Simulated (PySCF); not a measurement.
Compound: cis-Ti(OMe2)2F4, C₄H₁₂F₄O₂Ti (singlet state).
Bonds: Ti1–O2, Ti1–F11, Ti1–O12, Ti1–F21, Ti1–F22, Ti1–F23, O2–C3, O2–C4, O12–C13, O12–C14. Hydrogens: H5, H6, H7 on C3; H8, H9, H10 on C4; H15, H16, H17 on C13; H18, H19, H20 on C14.

Theory: PBE0-D3(BJ)/def2-SVP geometry optimisation, gas phase (PySCF 2.14.0).

Problem. How far are the bound atoms from Ti1?

Solution. 6 atoms: F21 1.742 Å, F11 1.743 Å, F23 1.791 Å, F22 1.792 Å, O12 2.258 Å, O2 2.259 Å. The nearest atom not counted as bound is H5, at 3.02 Å (others tie with it).

Problem. List the angles at Ti1.

Solution. 
| angle | degrees | distance of the outer atoms (Å) |
| --- | --- | --- |
| O2–Ti1–F11 | 170.3 | 3.99 |
| O12–Ti1–F21 | 170.2 | 3.99 |
| F22–Ti1–F23 | 151.2 | 3.47 |
| F11–Ti1–F21 | 102.1 | 2.71 |
| F11–Ti1–F23 | 99.8 | 2.70 |
| F21–Ti1–F22 | 99.8 | 2.70 |
| F11–Ti1–F22 | 98.2 | 2.67 |
| F21–Ti1–F23 | 98.1 | 2.67 |
| F11–Ti1–O12 | 87.7 | 2.80 |
| O2–Ti1–F21 | 87.6 | 2.79 |
| O2–Ti1–O12 | 82.6 | 2.98 |
| O12–Ti1–F23 | 80.1 | 2.63 |
| O2–Ti1–F22 | 80.0 | 2.63 |
| O2–Ti1–F23 | 78.4 | 2.59 |
| O12–Ti1–F22 | 78.4 | 2.58 |

Problem. Describe the arrangement about Ti1 in numbers.

Solution. The three widest angles are 170.3°, 170.2° and 151.2°, the others run from 78.4° to 102.1°. The Ti–F distances aren't all alike: 1.742 to 1.792 Å.

Problem. What are the other bond lengths?

Solution. O2–C3 and 3 like bonds 1.411 Å. (A selection.)

Problem. Give some angles away from the centre.

Solution. Ti1–O2–C3 117.5°, Ti1–O2–C4 123.5°, C3–O2–C4 113.9°.

Problem. What are the rotational constants (commonest isotopes, rigid rotor)?

Solution. A = 1012, B = 794.8, C = 665.8 MHz: an asymmetric top.

Point group: C2 (every atom within 0.08 Å of its image). Charge 0, singlet. No PBE0-D3(BJ)/def2-SVP frequencies stand behind this structure, so it isn't proved a minimum.

Cost: the PBE0-D3(BJ)/def2-SVP geometry optimisation behind this (23 atoms in its input) needed 10 min of wall time on 2 threads of Intel Xeon Platinum 8259CL, with a peak memory of 1.4 GiB. The host was shared, so the time is rough.
